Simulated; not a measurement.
Results of a calculation; reference values are marked as such.
Question: Cf2+, configuration [Rn] 5f9 7p1 (not the ground configuration). Level of theory: Dirac Kohn-Sham, PBE, spin-unpolarised, spherical densities, finite nucleus; open shells fill j = l - 1/2 first; Fermi nuclear charge, rms radius 5.84 fm (estimated from 0.836 A^(1/3) + 0.57 fm) (a radial shooting solver on a logarithmic mesh with Libxc functionals). Some entries of the table are withheld. Estimate them.

| orbital | occ. | eigenvalue (hartree) | <1/r> (bohr^-1) |
|---|---|---|---|
| 1s1/2 | 2 | -4965.864 | 137.7 |
| 2s1/2 | 2 | -951.0684 | 35.37 |
| 2p1/2 | 2 | -920.4476 | 35.41 |
| 2p3/2 | 4 | -726.9350 | 24.53 |
| 3s1/2 | 2 | -245.4219 | 12.77 |
| 3p1/2 | 2 | -231.1402 | (1) |
| 3p3/2 | 4 | -185.8183 | (2) |
| 3d3/2 | 4 | -163.2095 | 9.713 |
| 3d5/2 | 6 | -154.3671 | 9.171 |
| 4s1/2 | 2 | -65.32907 | 5.481 |
| 4p1/2 | 2 | -58.70488 | 5.376 |
| 4p3/2 | 4 | -46.51620 | 4.387 |
| 4d3/2 | 4 | -36.00447 | 4.213 |
| 4d5/2 | 6 | -33.81655 | 4.022 |
| 4f5/2 | 6 | -19.96929 | (3) |
| 4f7/2 | 8 | -19.36967 | (4) |
| 5s1/2 | 2 | -15.47116 | 2.477 |
| 5p1/2 | 2 | -12.76624 | 2.367 |
| 5p3/2 | 4 | -9.66890 | 1.991 |
| 5d3/2 | 4 | -5.69543 | 1.772 |
| 5d5/2 | 6 | -5.23402 | 1.697 |
| 6s1/2 | 2 | -2.80298 | 1.041 |
| 6p1/2 | 2 | -1.99201 | 0.9278 |
| 6p3/2 | 4 | -1.48747 | 0.7691 |
| 5f5/2 | 6 | -0.94305 | 1.189 |
| 5f7/2 | 3 | -0.87975 | 1.155 |
| 7p1/2 | 1 | -0.48307 | 0.3341 |
| 7p3/2 | 0 | -0.41737 | 0.2932 |

Answer: 
(1) 3p1/2 <1/r> (bohr^-1): 12.70
(2) 3p3/2 <1/r> (bohr^-1): 9.809
(3) 4f5/2 <1/r> (bohr^-1): 3.778
(4) 4f7/2 <1/r> (bohr^-1): 3.707

Run time: the calculation behind this took 0.24 s on one thread (processor not recorded).
